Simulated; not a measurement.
Vertical singlet–triplet gap (eV) of eight silicon and germanium compounds: PBE beside CAM-B3LYP, computed with an electronic-structure code for isolated molecules in the bases named; differences from unrounded values. The eight are the first of their class met in an unordered collection, after screening for sound electronic states; none was chosen by its value. Functionals give these values as differences of separate SCF runs (ΔSCF), EOM-CCSD as a root; each molecule has one DFT geometry for both levels.

```
molecule                                                                   basis  CAM-B3LYP
--------------------------------------------------------------------  ----------  ---------
CH7ClOSi2, SMILES [SiH3]CO[SiH2]Cl                                    def2-TZVPD       6.70
N,N-disilylpropan-2-amine (C3H13NSi2), SMILES N(C(C)C)([SiH3])[SiH3]   def2-SVPD       5.87
C4H10OSi, SMILES O[SiH2]C1(CC1)C                                       def2-SVPD       6.90
C3H10OSi2, SMILES C[Si@H]1CO[C@H]1[SiH3]                               def2-SVPD       5.97
C4H10OSi, SMILES C[SiH2]C1COC1                                         def2-SVPD       6.71
1-hydroxysiletane (C3H8OSi), SMILES C1CC[SiH]1O                       def2-TZVPD       6.73
Ge(H)3(SMe) (CH₆GeS), SMILES C[S][GeH3]                                def2-SVPD       5.05
CH₅FOSi₂, SMILES O1C[Si@H](F)[SiH2]1                                   def2-SVPD       5.29
```

### Question
Estimate the PBE values and say how PBE differs from CAM-B3LYP over the set. (The exact figures need the calculation; the answer reports its results.)

### Answer

```csv
molecule,PBE,difference
"CH7ClOSi2, SMILES [SiH3]CO[SiH2]Cl",5.81,-0.89
"N,N-disilylpropan-2-amine (C3H13NSi2), SMILES N(C(C)C)([SiH3])[SiH3]",5.07,-0.80
"C4H10OSi, SMILES O[SiH2]C1(CC1)C",5.95,-0.95
"C3H10OSi2, SMILES C[Si@H]1CO[C@H]1[SiH3]",5.24,-0.73
"C4H10OSi, SMILES C[SiH2]C1COC1",5.94,-0.77
"1-hydroxysiletane (C3H8OSi), SMILES C1CC[SiH]1O",5.89,-0.83
"Ge(H)3(SMe) (CH₆GeS), SMILES C[S][GeH3]",4.70,-0.35
"CH₅FOSi₂, SMILES O1C[Si@H](F)[SiH2]1",4.71,-0.58
```
PBE lies below CAM-B3LYP in 8 and above it in 0 of the eight; the mean signed difference is -0.74 and the largest -0.95 eV.
